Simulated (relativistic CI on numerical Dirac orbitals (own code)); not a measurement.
## Cubic crystal-field splitting of Lr4+ by operator equivalents

Problem. Lr4+ (5f13) sits in a cubic field with the Wybourne parameters B⁴₀ = -7250 and B⁶₀ = 640 cm⁻¹. Find the levels of its ground J multiplet, neglecting the mixing with the other J.

Working.
1. One f hole has the ground level ²F7/2 with g_J = 8/7 and the Stevens factors β = −2/1155 and γ = 4/27027.
2. Stevens form: B₄ = β B⁴₀/8 = 1.5693 and B₆ = γ B⁶₀/16 = 0.00592 cm⁻¹, in H = B₄(O₄⁰ + 5O₄⁴) + B₆(O₆⁰ − 21O₆⁴).
3. For J = 7/2 the eigenvalues are E(Γ6) = 840B₄ − 25200B₆ = 1169.0, E(Γ7) = −1080B₄ − 15120B₆ = -1784.3 and E(Γ8) = 120B₄ + 20160B₆ = 307.7 cm⁻¹.
4. Order and energies above the lowest: Γ7 0.0, Γ8 2092.0, Γ6 2953.3 cm⁻¹. A Γ7 ground doublet has the isotropic |g| = 3.429.

Check. Diagonalising spin-orbit coupling (free-ion gap 20842 cm⁻¹, from a Dirac-Coulomb-Breit calculation) and field together in all 14 states gives Γ7 0.0, Γ8 2164.1, Γ6 3044.8 cm⁻¹, with |g| = 3.495. The other multiplet starts at 21428 cm⁻¹; the differences from the hand values come from J mixing and grow with the ratio of the field to that gap.
